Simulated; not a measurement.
The numbers below are computed, except where a source is named.
All-electron atom: the thallium ion Tl+ in [Hg] (the NIST ground configuration).

Level of theory: Dirac Kohn-Sham, LDA (Slater exchange, Perdew-Wang correlation), spin-unpolarised, spherical densities, point nucleus (a radial shooting solver on a logarithmic mesh with Libxc functionals).

Energy parts (eV):
| part | energy |
|---|---|
| total | -551782.18 |
| kinetic | 639487.28 |
| electron-nucleus | -1394237.08 |
| Hartree | 213052.59 |
| exchange-correlation | -10084.97 |

Orbitals (lengths in bohr, moments of r in powers of bohr; r(max) is where P^2 peaks):
| orbital | occ. | eigenvalue (eV) | r(max) | <r^4> | <1/r> | <r> |
|---|---|---|---|---|---|---|
| 1s1/2 | 2 | -85430.34 | 0.01003 | 3.762e-07 | 99.47 | 0.01632 |
| 2s1/2 | 2 | -15205.22 | 0.05838 | 0.00005421 | 24.54 | 0.06809 |
| 2p1/2 | 2 | -14598.21 | 0.04280 | 0.00003204 | 24.48 | 0.05591 |
| 2p3/2 | 4 | -12534.39 | 0.05041 | 0.00005097 | 19.68 | 0.06470 |
| 3s1/2 | 2 | -3634.155 | 0.1643 | 0.001964 | 8.997 | 0.1771 |
| 3p1/2 | 2 | -3360.244 | 0.1531 | 0.001704 | 8.909 | 0.1675 |
| 3p3/2 | 4 | -2901.514 | 0.1685 | 0.002398 | 7.654 | 0.1836 |
| 3d3/2 | 4 | -2448.747 | 0.1309 | 0.001577 | 7.556 | 0.1595 |
| 3d5/2 | 6 | -2350.724 | 0.1351 | 0.001747 | 7.275 | 0.1644 |
| 4s1/2 | 2 | -816.0443 | 0.3695 | 0.04344 | 3.819 | 0.3917 |
| 4p1/2 | 2 | -698.1410 | 0.3672 | 0.04598 | 3.710 | 0.3932 |
| 4p3/2 | 4 | -586.3563 | 0.3987 | 0.06399 | 3.272 | 0.4278 |
| 4d3/2 | 4 | -393.7647 | 0.3903 | 0.07467 | 3.075 | 0.4336 |
| 4d5/2 | 6 | -372.9121 | 0.4000 | 0.08243 | 2.975 | 0.4448 |
| 4f5/2 | 6 | -123.9921 | 0.3552 | 0.1337 | 2.625 | 0.4646 |
| 4f7/2 | 8 | -119.3890 | 0.3597 | 0.1415 | 2.587 | 0.4711 |
| 5s1/2 | 2 | -138.3257 | 0.8079 | 1.076 | 1.576 | 0.8768 |
| 5p1/2 | 2 | -98.6066 | 0.8489 | 1.491 | 1.451 | 0.9405 |
| 5p3/2 | 4 | -78.1630 | 0.9276 | 2.220 | 1.288 | 1.036 |
| 5d3/2 | 4 | -24.3297 | 1.096 | 8.222 | 0.9764 | 1.354 |
| 5d5/2 | 6 | -22.1049 | 1.132 | 9.807 | 0.9358 | 1.409 |
| 6s1/2 | 2 | -16.6858 | 2.046 | 62.91 | 0.5371 | 2.378 |
| 6p1/2 | 0 | -9.5792 | 2.468 | 159.7 | 0.4270 | 2.954 |
| 6p3/2 | 0 | -8.0561 | 2.772 | 246.5 | 0.3784 | 3.301 |
| 7s1/2 | 0 | -3.6487 | 5.591 | 2987 | 0.2020 | 6.291 |

The highest occupied level is 6s1/2 at -16.686 eV. The density falls to 0.001 e/bohr^3 at r = 3.95 bohr. For comparison, the ionisation energy in NIST's Atomic Spectra Database is 20.428 eV (measured). In exact Kohn-Sham theory the highest level is minus the ionisation energy, but local and semilocal functionals leave it too shallow, through self-interaction and a potential that decays too fast; potentials with the right tail come closer.

Run on one thread of a shared host, so times are rough (Arm Neoverse N1): 0.25 s of CPU time, 0.25 s wall, 14 iterations on 2686 mesh points.
